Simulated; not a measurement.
All-electron atom: the thorium ion Th10+ in [Kr] 4d10 4f14 5s2 5p5 5d10 6s2 6p1 (not the ground configuration).

Method: scalar-relativistic Kohn-Sham, r2SCAN, spin-polarised, spherical densities, finite nucleus; open shells are filled with parallel spins first (spin-orbit coupling, left out, can overturn this in heavy ions); meta-GGA in the generalised Kohn-Sham scheme; Fermi nuclear charge, rms radius 5.7848 fm; computed with a radial shooting solver on a logarithmic mesh with Libxc functionals.

Energy parts (eV):
| part | energy |
|---|---|
| total | -718565.80 |
| kinetic | 836832.44 |
| electron-nucleus | -1800126.08 |
| Hartree | 256935.03 |
| exchange-correlation | -12207.20 |

Orbitals (lengths in bohr, moments of r in powers of bohr; r(max) is where P^2 peaks):
orbital  occ.  eigenvalue (eV)      <r^2>       <r^4>    r(max)   <1/r>
1s up       1        -110183.3  0.0002786   2.204e-07  0.008451   117.9
1s down     1        -110182.9  0.0002786   2.204e-07  0.008451   117.9
2s up       1        -20585.64   0.004172  0.00003048   0.04994   27.80
2s down     1        -20585.53   0.004172  0.00003048   0.04994   27.80
2p up       3        -17258.74   0.003690  0.00002717   0.04242   23.49
2p down     3        -17258.45   0.003690  0.00002717   0.04242   23.49
3s up       1        -5280.895    0.02669    0.001075    0.1411   10.28
3s down     1        -5280.730    0.02669    0.001075    0.1411   10.28
3p up       3        -4348.356    0.02840    0.001264    0.1433   9.054
3p down     3        -4348.138    0.02840    0.001264    0.1433   9.054
3d up       5        -3507.602    0.02365   0.0009760    0.1172   8.412
3d down     5        -3507.355    0.02365   0.0009759    0.1172   8.412
4s up       1        -1442.142     0.1239     0.02197    0.3148   4.471
4s down     1        -1441.717     0.1239     0.02197    0.3149   4.470
4p up       3        -1135.860     0.1437     0.03016    0.3351   3.961
4p down     3        -1135.469     0.1437     0.03012    0.3352   3.960
4d up       5        -815.9061     0.1576     0.03833    0.3387   3.575
4d down     5        -815.4633     0.1574     0.03824    0.3387   3.576
4f up       7        -474.0015     0.1601     0.04613    0.2966   3.225
4f down     7        -473.4972     0.1598     0.04590    0.2966   3.227
5s up       1        -425.1412     0.5376      0.4036    0.6586   2.002
5s down     1        -423.0266     0.5382      0.4048    0.6582   2.002
5p up       3        -330.4838     0.6725      0.6406    0.7280   1.746
5p down     2        -328.5203     0.6740      0.6430    0.7284   1.744
5d up       5        -225.9580     0.9091       1.215    0.8210   1.470
5d down     5        -224.2689     0.9094       1.212    0.8221   1.468
6s up       1        -166.3334      2.149       6.259     1.342  0.9575
6s down     1        -164.1254      2.125       6.131     1.336  0.9671
6p up       1        -136.5188      2.737       10.15     1.519  0.8376
6p down     0        -133.8756      2.722       10.06     1.516  0.8431

The highest occupied level is 6p up at -136.52 eV. Summed over all electrons, <r^2> = 25.96 bohr^2, which gives a Langevin (diamagnetic) susceptibility term of -20.6 x 10^-6 cm^3/mol.

Cost: the run behind this took 0.21 s of wall time on one thread (processor not recorded).
